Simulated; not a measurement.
Born–Oppenheimer molecular dynamics of F$_{2}$GeH$_{6}$Si (10 atoms, charge 0, multiplicity 1). It starts at the highest image of a converged band. Of that band: Neighbouring images differ by up to 2.5 eV, so the band resolves the path poorly. A vibrational analysis at the climbing image gives one clearly imaginary mode, 1390i cm⁻¹: a first-order saddle point.

All numbers below come from RKS PBE/def2-SVP.

| Quantity | Value |
| --- | --- |
| ensemble | NVE (velocity Verlet) |
| time step | 0.5 fs |
| steps asked | 200 |
| starting velocities drawn for | 300 K |
| seed | 9284 |

First frame:

```xyz
10
Properties=species:S:1:pos:R:3
Ge -0.149 -0.151 0.012
H 0.350 -0.642 1.652
F 1.235 0.925 0.035
F -1.030 0.832 -1.207
H -0.044 -1.573 -0.552
Si -2.595 0.194 1.047
H -3.421 -0.465 -0.016
H -2.970 -0.386 2.391
H -2.778 1.681 1.076
H -0.799 -0.270 1.548
```

Q: What does the run give?

A: The run went to its last step.

```yaml
steps_done: 200
time_covered: 100 fs
mean_temperature_over_the_second_half: 2234 K
spread_of_the_potential_energy_over_the_second_half: 22.7 meV per atom
mean_potential_energy_of_the_second_half_above_the_start: -199.9 meV per atom
```

The conserved energy stayed within 0.13 meV per atom of its start (net change 0.038 meV per atom), so the integration is sound. The kinetic energy rose, since the run started high on the potential surface and went downhill. It ends in pieces (F2GeH2 + H4Si), so much of that is their flight and rotation, not heat. A run of 0.1 ps of so small a system gives no equilibrium averages. The orbitals stay closed-shell, which can raise the energy where a bond breaks towards radicals; this wasn't checked here.

Q: What happens to the structure?

A: Between its relaxed ends the band would form Ge1–Si6, H2–H10 and break Ge1–H2, Si6–H10. These pairs go: Ge1–Si6 2.68 → 4.64 Å, H2–H10 1.21 → 5.29 Å, Ge1–H2 1.78 → 1.61 Å, Si6–H10 1.92 → 1.52 Å. In the last frame they stand as before the step (other bonds may differ from the relaxed reactants and products). Also parted: Ge1–H10 1.67 → 4.61 Å. It ends as F2GeH2 + H4Si. Pairs count as bonded within 1.25 times the sum of covalent radii (0.12 Å more for H–H). The details hang on the random start.

Q: How do temperature and energy run in time?

A: 
| time (fs) | T (K) | potential energy less start (eV) | conserved less start (meV/atom) |
| --- | --- | --- | --- |
| 0 | 300 | 0.000 | 0.00 |
| 8 | 166 | 0.139 | 0.03 |
| 16 | 212 | 0.091 | 0.06 |
| 24 | 470 | -0.175 | 0.07 |
| 32 | 979 | -0.702 | -0.01 |
| 40 | 1185 | -0.915 | 0.04 |
| 48 | 1675 | -1.422 | 0.00 |
| 56 | 2077 | -1.837 | 0.04 |
| 64 | 2270 | -2.037 | 0.01 |
| 72 | 1982 | -1.738 | 0.06 |
| 80 | 2431 | -2.203 | 0.00 |
| 88 | 2534 | -2.310 | 0.04 |
| 96 | 2318 | -2.086 | 0.05 |

Run time: 3.5 min on 4 threads of Arm Neoverse V1, on a shared host, peak memory 0.17 GiB.
